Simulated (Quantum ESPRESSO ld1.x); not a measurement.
The numbers below are computed, except where a source is named.
The thorium ion Th84+, configuration 1s1.5 2s2 2p2 3p0.5 (fractional occupations, a model configuration). Code: ld1.x of Quantum ESPRESSO 7.5. Model: scalar-relativistic Kohn-Sham, LDA (Slater exchange, VWN5 correlation), spin-polarised, spherical densities, point nucleus; open shells are filled with parallel spins first.

Normalised radial functions P(r) = r R(r), r in bohr:

r          1s up  1s down
0.001058  3.0044   3.0027
0.001302  3.4382   3.4362
0.001616  3.9338   3.9317
0.00199   4.4499   4.4476
0.002469  5.0162   5.0137
0.00304   5.5747   5.5722
0.003773  6.1431   6.1405
0.004646  6.6451   6.6426
0.005766  7.0730   7.0707
0.007099  7.3420   7.3400
0.008811  7.4119   7.4105
0.01085   7.2244   7.2235
0.01346   6.7273   6.7272
0.01658   5.9565   5.9570
0.02057   4.9036   4.9047
0.02533   3.7499   3.7515
0.03144   2.5580   2.5598
0.0387    1.5642   1.5660
0.04804   0.8010   0.8023
0.05914   0.3482   0.3491
0.0734    0.1151   0.1155
0.09037   0.0297   0.0299
0.1122    0.0050   0.0051
0.1381    0.0006   0.0006
0.1714    0.0000   0.0000
0.211     0.0000   0.0000
0.2619    0.0000   0.0000
0.3224    0.0000   0.0000
0.4002    0.0000   0.0000

1s up: eigenvalue -121381 eV, 0 radial nodes, <r> = 0.0140 bohr, 90 % of the charge inside 0.0259 bohr. 1s down: eigenvalue -121119 eV, 0 radial nodes, <r> = 0.0140 bohr, 90 % of the charge inside 0.0259 bohr.

Timing: the run behind this took 0.7 s of wall time on one thread (processor not recorded).
